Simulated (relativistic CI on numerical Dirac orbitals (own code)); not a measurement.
Inner-shell lines of Rf XCII

These numbers are calculated, not measured: Dirac-Coulomb-Breit CI, separate exchange-only KLI orbitals for each configuration, model QED (radiative potential, 1s self-energy scaled to tabulated hydrogen-like ionisation energies), valence Slater integrals scaled by 0.9 (own radial code, finite nucleus).

Configuration list (outside the closed core 1s2 2s2): 2p6 3s2 3p, 2p5 3s2 3p 3d, 2p5 3s2 3p 4s, 2p5 3s2 3p 4d, 2p5 3s 3p2 4s, 2p6 3s 3p2. Levels of other configurations are missing.

The table holds the strongest lines. The upper levels have an inner-shell vacancy. Auger decay, open to those above the ionisation limit, is not computed, and radiative decays to configurations outside the model are missing too. Absolute energies can be off by a few tenths of a per cent, and at this charge the scaling can make term splittings too narrow, so close lines can change order. LS names give the leading component, which can be well under half, for lower levels too. Brackets number the levels in order of energy.

```tsv
E (eV)	Upper	Lower	A (s⁻¹)	gA (s⁻¹)
18960.7	2p5 3s2 3p 3d 2D_5/2 [47]	2p6 3s2 3p 2P°_3/2 [3]	3.75e+15	2.25e+16
18966.5	2p5 3s2 3p 3d 2P_1/2 [24]	2p6 3s2 3p 2P°_1/2 [1]	1.12e+16	2.25e+16
18972.7	2p5 3s2 3p 3d 2D_3/2 [25]	2p6 3s2 3p 2P°_1/2 [1]	1.11e+16	4.45e+16
18986.3	2p5 3s2 3p 3d 2D_5/2 [49]	2p6 3s2 3p 2P°_3/2 [3]	6.21e+15	3.73e+16
18991.5	2p5 3s2 3p 3d 2P_3/2 [50]	2p6 3s2 3p 2P°_3/2 [3]	1.07e+16	4.27e+16
18995.9	2p5 3s2 3p 3d 2S_1/2 [51]	2p6 3s2 3p 2P°_3/2 [3]	1.02e+16	2.04e+16
24792.6	2p5 3s2 3p 4d 2P_1/2 [74]	2p6 3s2 3p 2P°_1/2 [1]	3.66e+15	7.32e+15
24794.1	2p5 3s2 3p 4d 2D_3/2 [75]	2p6 3s2 3p 2P°_1/2 [1]	3.62e+15	1.45e+16
24808.4	2p5 3s2 3p 4d 2D_5/2 [135]	2p6 3s2 3p 2P°_3/2 [3]	1.49e+15	8.96e+15
24813.2	2p5 3s2 3p 4d 2P_3/2 [136]	2p6 3s2 3p 2P°_3/2 [3]	2.21e+15	8.85e+15
24826.0	2p5 3s2 3p 4d 2D_5/2 [142]	2p6 3s2 3p 2P°_3/2 [3]	1.54e+15	9.21e+15
25795.8	2p5 3s2 3p 3d 2D_3/2 [85]	2p6 3s2 3p 2P°_1/2 [1]	6.28e+15	2.51e+16
25827.2	2p5 3s2 3p 3d 2P_1/2 [91]	2p6 3s2 3p 2P°_1/2 [1]	7.94e+15	1.59e+16
25831.7	2p5 3s2 3p 3d 2P_3/2 [149]	2p6 3s2 3p 2P°_3/2 [3]	7.29e+15	2.92e+16
25839.2	2p5 3s2 3p 3d 2D_5/2 [151]	2p6 3s2 3p 2P°_3/2 [3]	7.71e+15	4.63e+16
25840.4	2p5 3s2 3p 3d 4P_1/2 [152]	2p6 3s2 3p 2P°_3/2 [3]	7.94e+15	1.59e+16
25873.4	2p5 3s2 3p 3d 2D_3/2 [101]	2p6 3s2 3p 2P°_1/2 [1]	1.63e+15	6.50e+15
31881.9	2p5 3s2 3p 4d 2D_3/2 [185]	2p6 3s2 3p 2P°_1/2 [1]	1.79e+15	7.18e+15
31924.7	2p5 3s2 3p 4d 2P_3/2 [215]	2p6 3s2 3p 2P°_3/2 [3]	2.64e+15	1.06e+16
31929.0	2p5 3s2 3p 4d 2D_5/2 [216]	2p6 3s2 3p 2P°_3/2 [3]	2.86e+15	1.72e+16
```

The calculation behind this took 0.51 s (wall time) on one thread (processor not recorded).
